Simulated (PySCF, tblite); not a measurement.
Isomers of C6H12F (doublet state). Level: GFN2-xTB in tblite, geometry and Hessian alike; calculated harmonic values, unscaled, isolated species. This tight-binding method is rough: wavenumbers can miss measured ones by several per cent, in bad cases by 10 to 20. One conformer each. Open shells enter through the occupations alone, without spin polarisation, and single modes of such species can be off by tens of per cent.

Electronic energies: B3LYP/pcH-1 single points on the GFN2-xTB geometries (PySCF, gas phase).

```tsv
SMILES	electronic energy, lowest = 0 (kJ/mol)
[CH2][C@@H](C)C(C)(C)F	0.0
CC[C@@H](C)C[CH]F	16.9
CC[C@@H](C)[CH]CF	16.6
```

Task: How do GFN2-xTB zero-point energies change the relative energies?

Result: 
| SMILES | ZPE (kJ/mol) | of it from modes above 1550 cm⁻¹ | electronic (kJ/mol) | with ZPE, lowest = 0 (kJ/mol) | lowest mode (cm⁻¹) | rings |
| --- | --- | --- | --- | --- | --- | --- |
| [CH2][C@@H](C)C(C)(C)F | 426.7 | 219.0 | 0.0 | 0.0 | 71 | 0 |
| CC[C@@H](C)[CH]CF | 431.1 | 215.4 | 16.6 | 21.0 | 47 | 0 |
| CC[C@@H](C)C[CH]F | 432.7 | 216.3 | 16.9 | 22.9 | 39 | 0 |

The zero-point energies span 6.0 kJ/mol, from `[CH2][C@@H](C)C(C)(C)F` to `CC[C@@H](C)C[CH]F`. The order is unchanged.

Task: And how do the electronic energies of GFN2-xTB itself compare?

Result: `[CH2][C@@H](C)C(C)(C)F` 4.0; `CC[C@@H](C)[CH]CF` 0.0; `CC[C@@H](C)C[CH]F` 0.0 kJ/mol, lowest = 0. Against the energies above, taken from the same isomer `[CH2][C@@H](C)C(C)(C)F`, the largest difference is 20.9 kJ/mol.

Task: What do entropy and thermal enthalpy add at 298.15 K and 1 bar (rigid rotor, harmonic oscillator, one conformer each)?

Result: 
```json
{"SMILES": "[CH2][C@@H](C)C(C)(C)F", "point group": "C1", "symmetry number": "1", "S (J/(mol K))": "390.4", "H − H(0) (kJ/mol)": "27.53", "ZPE + H − H(0) − TS (kJ/mol)": "337.9"}
{"SMILES": "CC[C@@H](C)[CH]CF", "point group": "C1", "symmetry number": "1", "S (J/(mol K))": "403.1", "H − H(0) (kJ/mol)": "27.05", "ZPE + H − H(0) − TS (kJ/mol)": "338.0"}
{"SMILES": "CC[C@@H](C)C[CH]F", "point group": "C1", "symmetry number": "1", "S (J/(mol K))": "403.4", "H − H(0) (kJ/mol)": "27.12", "ZPE + H − H(0) − TS (kJ/mol)": "339.6"}
```

S holds R ln(2S + 1) for the spin.

Wall times with 19 atoms in the input: PySCF (3 runs), 68 to 88 s each. They ran on one thread of Arm Neoverse V1 or Arm Neoverse V2. The hosts were shared, so the times are rough.
